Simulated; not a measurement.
Reaction (ligand exchange at a B–O bond): `FCOB[SiH3]` + `C[SiH2]O` → `C[SiH2]OB[SiH3]` + `OCF`

Isolated molecules relaxed with PBE0-D4/def2-TZVP; ΔE leaves out vibrations. CBS: MP2 limit from def2 TZ/QZ plus the TZ coupled-cluster correction, frozen cores. This one scheme is used for every species. One conformer a species, not always the lowest.

`FCOB[SiH3]`:

Cartesian coordinates in Å:
```
F 0.351 -1.177 -1.717
C 0.773 -1.485 -0.455
O -0.301 -1.416 0.425
B -0.870 -0.235 0.769
Si -0.291 1.612 0.144
H 1.557 -0.772 -0.182
H 1.139 -2.513 -0.457
H -1.813 -0.342 1.502
H -1.309 2.110 -0.824
H -0.282 2.540 1.309
H 1.044 1.678 -0.513
```

`C[SiH2]O`:

Z-matrix (Å, degrees):
```
C
Si 1 1.863
H 1 1.093 2 111.0
H 1 1.094 2 110.2 3 119.8
H 1 1.093 2 111.5 3 -120.7
O 2 1.652 1 112.6 3 57.7
H 2 1.492 1 108.9 3 -179.5
H 2 1.483 1 110.6 3 -59.4
H 6 0.957 2 117.7 1 68.6
```

`C[SiH2]OB[SiH3]`:

```xyz
14

C    -1.312   -2.055   -0.444
Si   -1.562   -0.569    0.641
O    -0.309    0.524    0.521
B     0.838    0.564   -0.179
Si    2.102    2.145   -0.006
H    -0.403   -2.598   -0.178
H    -1.246   -1.775   -1.498
H    -2.161   -2.735   -0.326
H    -1.638   -0.958    2.071
H    -2.794    0.169    0.264
H     1.111   -0.354   -0.917
H     1.629    3.192    0.941
H     3.442    1.671    0.451
H     2.304    2.778   -1.342
```

`OCF`:

Cartesian coordinates in Å:
```
O 0.828 0.006 0.697
C -0.272 0.189 -0.099
F -1.121 -0.897 -0.031
H 1.391 -0.670 0.309
H -0.017 0.314 -1.158
H -0.810 1.058 0.284
```

```csv
level,ΔE (kJ/mol)
MP2/def2-SVP,-11.5
MP2/def2-TZVPP,-8.2
```

What does CCSD(T)/CBS give? (Estimate.)

The calculation gave: -8.4 kJ/mol. The listed levels differ from it by -3.1, 0.2 kJ/mol.

Largest T1 diagnostic among the species: 0.014.

Leaving LDA and LC-ωPBE aside and taking each functional with its dispersion term where it has one, the values, not all of them listed here, spread over 4.0 kJ/mol, from BHLYP-D4 to ωB97M-V. LDA lies +3.1 kJ/mol from PBE without D4. At CCSD(T), def2-SVP lies −3.1 kJ/mol from the extrapolated value and def2-TZVPP +0.0 kJ/mol.

CCSD(T)/CBS has its own doubt, a few kJ/mol and more with outer-core shells, so smaller differences from it don't rank the levels.

Wall-clock times of runs on species here (6 to 14 atoms): PBE0-D4/def2-TZVPP single point (4 runs), 0.9 to 3.3 s each; BHLYP-D4/def2-TZVPP single point (4 runs), 0.95 to 6.5 s each; CCSD(T)/def2-SVP single point (4 runs), 0.6 to 7 s each; wB97M-V/def2-TZVPP single point (4 runs), 3.1 to 12 s each; PBE0-D4/def2-TZVP relaxation (4 runs), 6.5 to 61 s each; PBE0-D4/def2-TZVP vibrational analysis (4 runs), 24 s to 2.9 min each. They ran on 2 to 4 threads of Arm Neoverse V2 or virtual AMD Turin (where recorded). Some hosts were shared with other jobs. The program was a development build.
